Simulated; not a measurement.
A set of 12 reactions (ligand exchange), with CCSD(T)/CBS values in kJ/mol:

| reaction | ΔE |
| --- | --- |
| `C=[CH][GeH]([OH])[SH]` + H–F → `[OH][GeH]([F])[SH]` + `C=C` | -66.9 |
| `C[N](C)[Ga]([F])[N](C)C` + HCl → `C[N](C)[Ga]([Cl])[N](C)C` + H–F | -39.3 |
| `O[SiH](O)[SiH](F)F` + `N[SiH](Cl)Cl` → `O[SiH](O)N[SiH](Cl)Cl` + `F[SiH2]F` | -112.4 |
| `C=C[SiH2][NH][GeH3]` + `C=CNC` → `C=C[N](C)[GeH3]` + `C=C[SiH2]N` | -0.9 |
| `C[S][Ti]([F])([F])[F]` + `OCC(F)(F)F` → `FC(F)(F)C[O][Ti]([F])([F])[F]` + CH₃SH | -39.1 |
| `C[B](Br)[SnH3]` + CH₃SH → `CSB(C)Br` + `[SnH4]` | -95.3 |
| `C=C[SiH2][NH][GeH3]` + H–F → `F[SiH2][NH][GeH3]` + `C=C` | -148.5 |
| `FC[O][GeH3]` + `OC(F)F` → `FC(F)[O][GeH3]` + `OCF` | -5.0 |
| `O[SiH](O)[SiH](O)F` + `CBO` → `CBO[SiH](O)F` + `O[SiH2]O` | -138.1 |
| `C[Si](C)(C)[CH2][Ga]([F])[F]` + `CCO` → `CCO[Si](C)(C)C` + `[CH3][Ga]([F])[F]` | -87.8 |
| `C[N](C)[Al]([Cl])[Cl]` + H₂Se → `[Cl][Al]([Cl])[SeH]` + `CNC` | -26.0 |
| `FC[SiH2]CCl` + CH₃SH → `CS[SiH2]CF` + `CCl` | -66.9 |

Program: an electronic-structure code. Geometries: PBE0-D4/def2-TZVP. ΔE: electronic, gas phase. CCSD(T)/CBS is the MP2 limit (def2-TZVPP, def2-QZVPP) plus CCSD(T) − MP2 in def2-TZVPP, frozen cores. This one scheme is used for every species. Functionals use def2-TZVPP. B3LYP here is the variant with VWN-RPA as its local correlation; programs differ in this. Elements past krypton have def2 core potentials. For Br, Ga, Ge, Se, Sn, Ti outer-core shells are correlated without core-valence functions, which leaves a few kJ/mol of doubt a bond. Scalar relativity is left out up to krypton. Each species was taken in one conformer, which may not be the lowest.

**Question.** Give the mean, mean absolute and largest difference (level minus CCSD(T)/CBS, kJ/mol) for: PBE-D4, PBE0-D4, B3LYP-D4, ωB97M-V, B2PLYP, PBE, PBE0, B3LYP, MP2/def2-TZVPP, SCS-MP2/def2-TZVPP, HF/def2-QZVPP, MP2/def2-QZVPP, SCS-MP2/def2-QZVPP, CCSD/CBS(def2). (Estimate.)

**Answer.** Computed: 
| level | mean | mean absolute | largest |
| --- | --- | --- | --- |
| PBE-D4 | 6.0 | 8.8 | 33.5 |
| PBE0-D4 | 3.0 | 6.1 | 20.0 |
| B3LYP-D4 | -0.3 | 5.2 | -11.7 |
| ωB97M-V | -1.6 | 3.9 | -11.0 |
| B2PLYP | -2.0 | 5.5 | -15.7 |
| PBE | 5.6 | 9.5 | 31.3 |
| PBE0 | 2.6 | 6.7 | 20.2 |
| B3LYP | -1.0 | 8.3 | -22.3 |
| MP2/def2-TZVPP | -2.2 | 3.5 | -10.7 |
| SCS-MP2/def2-TZVPP | -2.8 | 5.0 | -9.6 |
| HF/def2-QZVPP | -10.9 | 15.6 | -34.8 |
| MP2/def2-QZVPP | -2.2 | 3.5 | -9.5 |
| SCS-MP2/def2-QZVPP | -2.8 | 4.1 | -9.8 |
| CCSD/CBS(def2) | -1.3 | 2.6 | -7.0 |

The largest T1 diagnostic in the set is 0.024, for `C[S][Ti]([F])([F])[F]` (customary mark 0.02).

CCSD(T)/CBS is a level of theory with its own doubt, and the functionals carry their triple-zeta basis error, so these figures describe this set and don't rank the functionals.

Wall-clock times of runs on species here (2 to 21 atoms): PBE-D4/def2-TZVPP single point (42 runs), 0.2 to 6 s each on 2 to 4 threads, plus one NVIDIA H100 GPU for 7 of the runs; B97M-V/def2-TZVPP single point (38 runs), 0.45 to 21 s each on 2 to 4 threads, plus one NVIDIA H100 GPU for 6 of the runs; MP2/def2-QZVPP single point (34 runs), 4.3 to 51 s each on 2 to 4 threads, plus one NVIDIA H100 GPU for 8 of the runs; PBE0-D4/def2-TZVP vibrational analysis (34 runs), 1.2 s to 5.3 min each on 2 to 4 threads, plus one NVIDIA H100 GPU for 2 of the runs. They ran on various AMD EPYC, Arm Neoverse and Intel Xeon processors (where recorded). Some hosts and some GPUs were shared with other jobs. The program was a development build.
